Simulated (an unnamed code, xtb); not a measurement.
## C5H4F3O+: 6 structures ranked

6 gas-phase structures of C5H4F3O+, from a drawn sample of its isomers (lower ones may exist). Each was relaxed with GFN2-xTB; where two conformers were screened, the lower at r2SCAN-D4/def2-SVP is listed:

A. `C=C[C@H](C#[O+])C(F)(F)F`, a singlet
B. `C[c+]1c(F)c1OC(F)F`, a singlet
C. `[O+]#CC/C=C/C(F)(F)F`, a singlet
D. `FC(F)(F)OC[c+]1cc1`, a singlet
E. `C=C(CC#[O+])C(F)(F)F`, a singlet
F. `C[C@H](C#[O+])C(F)=C(F)F`, a singlet

Q: Estimate their order in r2SCAN-D4/def2-SVP energy at these geometries, lowest first.

A: Calculated order at r2SCAN-D4/def2-SVP: E (0.0), C (4.4), A (9.1), F (22.4), D (24.8), B (29.0) kcal/mol.

Energies above the lowest of each column, in kcal/mol; the last columns are at PBE-D3(BJ)/def2-SVP geometries and were run for some of them only (a dash: not run or not comparable):

| structure | GFN2-xTB | HF/STO-3G | r2SCAN-D4/def2-SVP | PBE-D3(BJ)/def2-SVP | CCSD(T)/def2-SVP + ΔMP2/def2-TZVPP |
| --- | --- | --- | --- | --- | --- |
| E | 0.0 | 0.0 | 0.0 | 0.0 | 0.0 |
| C | 1.8 | 2.6 | 4.4 | 3.6 | 3.1 |
| A | 12.2 | 7.7 | 9.1 | 7.8 | 8.3 |
| F | 13.1 | 4.4 | 22.4 | – | – |
| D | 23.5 | 11.7 | 24.8 | – | – |
| B | 22.2 | 0.8 | 29.0 | – | – |

Every level run on E puts it lowest or level with the lowest. Some further structures that were screened fall inside this span and aren't listed. Flexible structures stand in one conformer each, not always the lowest. Frequencies (GFN2-xTB) were run for A, C, E alone. ΔMP2 is the change of the MP2 energy from the smaller to the larger basis.

Over these structures GFN2-xTB departs from r2SCAN-D4/def2-SVP by 3.5 kcal/mol on average once a common shift is removed. The r2SCAN-D4/def2-SVP energy: about 2 s on a shared host. (unnamed code, xtb 6.7.1.)

Hardware for the timed runs behind this: 4 threads of Arm Neoverse V1. The machines were shared, and the unnamed code was a development build.
